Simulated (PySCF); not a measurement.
Isomers of C3H11NOSi2, one GFN2-xTB conformer each. Single-point energies are computed at PBE0/pcSseg-1 (PySCF, gas phase, no added dispersion term), electronic only.

| SMILES | GFN2-xTB relative energy (kcal/mol) |
| --- | --- |
| NC[Si@H]1CC[SiH2]O1 | 15.8 |
| C=C(C)[SiH2]N[SiH2]O | 17.4 |
| CO[SiH2]/C=C\[SiH2]N | 49.3 |
| C=C(C)[Si@H](N)O[SiH3] | 0.0 |
| CN[SiH2]C(=O)[SiH2]C | 81.0 |
| CO[SiH2]/C=C/[SiH2]N | 49.4 |
| O[SiH2]N1CC[SiH2]C1 | 13.5 |

Conformers: `[NH2:1][CH2:2][Si@H:3]1[CH2:4][CH2:5][SiH2:6][O:7]1` with H–N1–C2–Si3 -60° and 57°, N1–C2–Si3–C4 -159°, C2–Si3–C4–C5 94°, Si3–C4–C5–Si6 28°, C4–C5–Si6–O7 -24°, C5–Si6–O7–Si3 10°; `[CH2:1]=[C:2]([CH3:3])[SiH2:4][NH:5][SiH2:6][OH:7]` with C1–C2–Si4–N5 -17°, C2–Si4–N5–Si6 169°, Si4–N5–Si6–O7 27°, N5–Si6–O7–H 46°; `[CH3:1][O:2][SiH2:3]/[CH:4]=[CH:5]\[SiH2:6][NH2:7]` with C1–O2–Si3–C4 -57°, O2–Si3–C4–C5 -43°, C4–C5–Si6–N7 -177°, C5–Si6–N7–H 49° and -175°; `[CH2:1]=[C:2]([CH3:3])[Si@H:4]([NH2:5])[O:6][SiH3:7]` with C1–C2–Si4–N5 129°, C2–Si4–N5–H -165° and 57°, C2–Si4–O6–Si7 42°; `[CH3:1][NH:2][SiH2:3][C:4](=[O:5])[SiH2:6][CH3:7]` with C1–N2–Si3–C4 -60°, N2–Si3–C4–O5 37°, Si3–C4–Si6–C7 -46°; `[CH3:1][O:2][SiH2:3]/[CH:4]=[CH:5]/[SiH2:6][NH2:7]` with C1–O2–Si3–C4 -57°, O2–Si3–C4–C5 155°, C4–C5–Si6–N7 160°, C5–Si6–N7–H -47° and 175°; `[OH:1][SiH2:2][N:3]1[CH2:4][CH2:5][SiH2:6][CH2:7]1` with H–O1–Si2–N3 -54°, O1–Si2–N3–C4 164°, Si2–N3–C4–C5 -147°, N3–C4–C5–Si6 -37°, C4–C5–Si6–C7 11°, C5–Si6–C7–N3 16°.

What does PBE0/pcSseg-1 give for the same structures?

```csv
SMILES,PBE0/pcSseg-1 E (Eh),PBE0/pcSseg-1 (kcal/mol),GFN2-xTB (kcal/mol),point group
C=C(C)[Si@H](N)O[SiH3],-829.39593,0.0,0.0,C1
NC[Si@H]1CC[SiH2]O1,-829.39428,1.0,15.8,C1
C=C(C)[SiH2]N[SiH2]O,-829.37797,11.3,17.4,C1
O[SiH2]N1CC[SiH2]C1,-829.36673,18.3,13.5,C1
CO[SiH2]/C=C/[SiH2]N,-829.33245,39.8,49.4,C1
CO[SiH2]/C=C\[SiH2]N,-829.33010,41.3,49.3,C1
CN[SiH2]C(=O)[SiH2]C,-829.30424,57.5,81.0,C1
```

Both levels put the same isomer lowest; measured from each level's own lowest isomer, the values differ by up to 23.5 kcal/mol (CN[SiH2]C(=O)[SiH2]C: 81.0 against 57.5). As drawn, the lowest has an Si–O bond and a C=C bond outside aromatic rings, which the highest lacks; the highest has a C=O bond, which the lowest lacks. Neighbours under 2.5 kcal/mol apart (C=C(C)[Si@H](N)O[SiH3] and NC[Si@H]1CC[SiH2]O1; CO[SiH2]/C=C/[SiH2]N and CO[SiH2]/C=C\[SiH2]N) can change places with a better method, another conformer or zero-point energy. CO[SiH2]/C=C/[SiH2]N and CO[SiH2]/C=C\[SiH2]N are stereoisomers, 1.5 kcal/mol apart in the conformers taken.

Which frontier levels, dipoles and rotational constants go with these structures?

```json
{"SMILES": "C=C(C)[Si@H](N)O[SiH3]", "HOMO (eV, PBE0/pcSseg-1)": "-7.36", "LUMO (eV)": "0.07", "dipole (D)": "1.38", "A, B, C (MHz)": "2700, 1131, 871.4"}
{"SMILES": "NC[Si@H]1CC[SiH2]O1", "HOMO (eV, PBE0/pcSseg-1)": "-6.29", "LUMO (eV)": "0.44", "dipole (D)": "2.02", "A, B, C (MHz)": "3067, 1242, 1030"}
{"SMILES": "C=C(C)[SiH2]N[SiH2]O", "HOMO (eV, PBE0/pcSseg-1)": "-7.38", "LUMO (eV)": "-0.17", "dipole (D)": "2.04", "A, B, C (MHz)": "4687, 763.3, 673.0"}
{"SMILES": "O[SiH2]N1CC[SiH2]C1", "HOMO (eV, PBE0/pcSseg-1)": "-6.39", "LUMO (eV)": "0.68", "dipole (D)": "1.77", "A, B, C (MHz)": "3678, 1070, 907.6"}
{"SMILES": "CO[SiH2]/C=C/[SiH2]N", "HOMO (eV, PBE0/pcSseg-1)": "-7.36", "LUMO (eV)": "-0.97", "dipole (D)": "2.50", "A, B, C (MHz)": "4738, 560.0, 536.1"}
{"SMILES": "CO[SiH2]/C=C\\[SiH2]N", "HOMO (eV, PBE0/pcSseg-1)": "-7.27", "LUMO (eV)": "-1.05", "dipole (D)": "1.47", "A, B, C (MHz)": "2860, 978.6, 823.4"}
{"SMILES": "CN[SiH2]C(=O)[SiH2]C", "HOMO (eV, PBE0/pcSseg-1)": "-5.82", "LUMO (eV)": "-1.59", "dipole (D)": "1.69", "A, B, C (MHz)": "3550, 849.6, 737.1"}
```

As an exercise, what shares would exp(−E/RT) give at 2000 K from these electronic energies alone (no entropy, no degeneracies)?

RT = 3.974 kcal/mol: C=C(C)[Si@H](N)O[SiH3] 54.4 %, NC[Si@H]1CC[SiH2]O1 41.9 %, C=C(C)[SiH2]N[SiH2]O 3.2 %, O[SiH2]N1CC[SiH2]C1 0.5 %, CO[SiH2]/C=C/[SiH2]N under 0.1 %, CO[SiH2]/C=C\[SiH2]N under 0.1 %, CN[SiH2]C(=O)[SiH2]C under 0.1 %.

Time and hardware: 7 timed runs behind this (PBE0/pcSseg-1 NMR shielding; inputs of 18 atoms) took 36 to 66 s of wall time each (median 61 s), on one thread of various Arm Neoverse and Intel Xeon processors (where recorded). Some hosts were shared with other jobs.
